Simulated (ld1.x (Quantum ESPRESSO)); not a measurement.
## Building the RRKJ potential for Cl (Z = 17) (PBE, scalar-relativistic).

| Property | Result |
| --- | --- |
| Element | Cl (Z = 17) |
| Generator | ld1.x (Quantum ESPRESSO) 7.5 |
| Type | norm-conserving RRKJ (Kleinman–Bylander form) |
| Functional | PBE |
| Relativity | scalar-relativistic |
| Frozen core | [Ne] |
| Valence charge | 7 |
| Reference configuration | 3s2 3p4 (charge +1) |
| Partial waves | 3s (bound): rc 0.90 bohr; 3p (bound): rc 1.05 bohr |
| Local potential | all-electron potential smoothed inside 0.70 bohr (lloc = -1) |
| Core correction | Bessel-smoothed model core inside 0.70 bohr |

All-electron outer shells of the reference configuration (PBE, scalar-relativistic, ld1.x):

```csv
shell,level (eV),outermost node (bohr),outermost maximum (bohr)
3s,-32.09,0.55,1.27
3p,-19.43,0.53,1.39
```

Task: Does this generation succeed?

Result: No. ld1.x (Quantum ESPRESSO) 7.5 stopped with "compute_chi: n is too large": the Bessel-function wave could not be built (negative determinant in compute_phi), and the routine for χ then failed on it.

The run behind this lasted 0.58 s of wall time on one thread (processor not recorded).
